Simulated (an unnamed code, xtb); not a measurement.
**Relative energy of two isomers of C5H8O2Si**

We compare a, `C[C@@H]1C=CC(=O)O[SiH2]1`, a singlet, with b, `Cc1ccc(O[SiH3])o1`, a singlet. Both are isolated molecules in the gas phase, relaxed with PBE-D3(BJ)/def2-SVP; the shapes shown needn't be the lowest conformers.

a (Å):

```tsv
atom	x (Å)	y (Å)	z (Å)
C	-0.3126	1.4824	-0.0624
C	0.0820	-0.0055	-0.2131
C	-1.1395	-0.8968	-0.2139
C	-1.6674	-1.5249	0.8653
C	-1.1526	-1.4857	2.2664
O	-1.8154	-1.8577	3.2113
O	0.1161	-1.0012	2.4571
Si	1.1996	-0.6152	1.1894
H	-1.0353	1.7883	-0.8471
H	-0.7905	1.6704	0.9204
H	0.5759	2.1405	-0.1428
H	0.6106	-0.1336	-1.1832
H	-1.6793	-0.9944	-1.1742
H	-2.6040	-2.0943	0.7681
H	2.1264	0.4337	1.7242
H	1.9625	-1.8468	0.7904
```

b (Å):

```xyz
16

C    -1.5941   -2.3995    1.1217
C    -0.5049   -2.0039    0.1932
C     0.0359   -2.5500   -0.9470
C     1.0901   -1.6748   -1.3945
C     1.1157   -0.6457   -0.4831
O     1.8784    0.4491   -0.3841
O     0.1640   -0.8230    0.4809
Si    1.7369    1.6149    0.8588
H    -1.2235   -2.5446    2.1592
H    -2.4007   -1.6362    1.1654
H    -2.0424   -3.3518    0.7821
H    -0.2868   -3.4843   -1.4203
H     1.7419   -1.7832   -2.2659
H     2.7973    2.6134    0.5186
H     0.3782    2.2529    0.8371
H     1.9995    0.9957    2.2008
```

Task: Estimate E(b) − E(a) at the level CCSD(T)/def2-SVP + ΔMP2/def2-TZVPP.

Result: Calculated at CCSD(T)/def2-SVP + ΔMP2/def2-TZVPP: E(b) − E(a) = +20.8 kcal/mol, so structure a lies lower.

How the difference moves with the method:

```csv
level,geometry,E(b) − E(a) (kcal/mol),departure from the last row (kcal/mol),"job, with rough time for the two"
GFN2-xTB,GFN2-xTB,−16.4,−37.3,optimisation
HF/STO-3G,GFN2-xTB,−0.4,−21.3,"single point, 0.48 s"
r2SCAN-D4/def2-SVP,GFN2-xTB,+17.0,−3.8,"single point, 5.5 s"
PBE-D3(BJ)/def2-SVP,PBE-D3(BJ)/def2-SVP,+17.0,−3.9,"optimisation, 51 s"
HF/def2-SVP,PBE-D3(BJ)/def2-SVP,+20.0,−0.8,part of the CCSD(T) run
MP2/def2-SVP,PBE-D3(BJ)/def2-SVP,+18.2,−2.7,part of the CCSD(T) run
CCSD(T)/def2-SVP,PBE-D3(BJ)/def2-SVP,+19.6,−1.2,single point
CCSD(T)/def2-SVP + ΔMP2/def2-TZVPP,PBE-D3(BJ)/def2-SVP,+20.8,,"single point, 2.4 min"
```

As drawn, b has 3 C∷C, 2 C∷O, 1 Si–H in place of 2 C–C, 1 C=C, 1 C=O, 1 C–Si, 1 C–H (∷ is an aromatic bond). Structure a has a 6-membered ring, b a 5-membered ring (with an aromatic ring).

GFN2-xTB puts the two in the other order. HF/STO-3G finds them nearly level. The largest departure from CCSD(T)/def2-SVP + ΔMP2/def2-TZVPP is that of GFN2-xTB, 37.3 kcal/mol. The last row adds to CCSD(T) the change of the MP2 difference between the two basis sets, here +1.2 kcal/mol.

With thermal terms from frequencies at re-optimised GFN2-xTB minima (ideal gas, soft modes damped towards free rotors, one conformer each, 298.15 K, 1 atm): on the last row, ΔE + ΔZPE = +18.9, ΔH = +19.1, ΔG = +18.1 kcal/mol.

The correlated steps freeze 12 core orbitals. Mirror images aren't counted in ΔG. Codes used: unnamed code, xtb 6.7.1; the last row on 4 threads of Arm Neoverse V1 on a shared host.

Wall-clock times with 16 atoms in the input: unnamed code (10 runs), 0.22 to 59 s each. They ran on 4 threads of Arm Neoverse V1. The times give a sense of scale. The machines were shared, so the times are rough. The unnamed code was a development build.
